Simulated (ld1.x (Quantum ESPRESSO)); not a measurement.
# LDA (PZ) TM dataset for Re, fully relativistic all-electron reference.

Re (Z = 75), norm-conserving Troullier–Martins (Kleinman–Bylander form), made with ld1.x (Quantum ESPRESSO) 7.5 (LDA (PZ), fully relativistic). Core [Xe], reference 4f14 5d5 6s1 6p1. Waves: 6s (bound): rc 2.15 bohr; 6p (bound): rc 3.15 bohr; 5d (bound): rc 1.70 bohr; 4f (bound): rc 1.00 bohr. Local part: all-electron potential smoothed inside 1.50 bohr (lloc = -1). Core correction: Bessel-smoothed model core inside 0.60 bohr.

Open shells are filled in proportion to 2j + 1 (rel_dist='average').

All-electron outer shells of the reference configuration (LDA (PZ), scalar-relativistic, ld1.x):

```csv
shell,level (eV),outermost node (bohr),outermost maximum (bohr)
5s,-87.19,0.52,0.93
5p,-48.90,0.56,1.06
4f,-44.29,–,0.41
6s,-7.30,1.24,2.51
5d,-7.10,0.62,1.41
6p,-2.28,1.48,3.47
```

(1) Estimate the cutoffs (Ry, on a coarse ladder) from which the occupation-weighted sum of valence levels, in a spherical-Bessel basis at the reference potential, stays within 10 and 1 mRy of its value at 400 Ry.

(2) Does the potential have ghost states?

(3) Which valence shell sets the plane-wave cutoff?

(4) Tests: 4f14 5d5 6s2 6p0; 4f14 5d5 6s1 6p0; 4f14 5d5 6s0 6p0; 4f14 5d5 6s1.5 6p0; 4f14 5d5 6s0 6p2; 4f14 5d5 6s0 6p1; 4f14 5d4 6s0 6p0. Which has the largest error in its energy relative to the reference configuration, and how large is it?

## Answers

(1) over 300 Ry and over 300 Ry.

(2) Ghost states, extra bound levels that the all-electron valence spectrum of the same l lacks: s at -123.2 eV, p3/2 at -53.0 eV, p1/2 at -43.8 eV. A true bound ghost makes a file unfit for plane-wave use.

(3) 4f: its level needs over 300 Ry to come within 1 mRy, against 35 Ry for 5d.

(4) 4f14 5d4 6s0 6p0, with -48 meV (all-electron minus pseudo) on +48.82 eV.

Timing: the run behind this took 3.3 s (wall time) on one thread (processor not recorded).
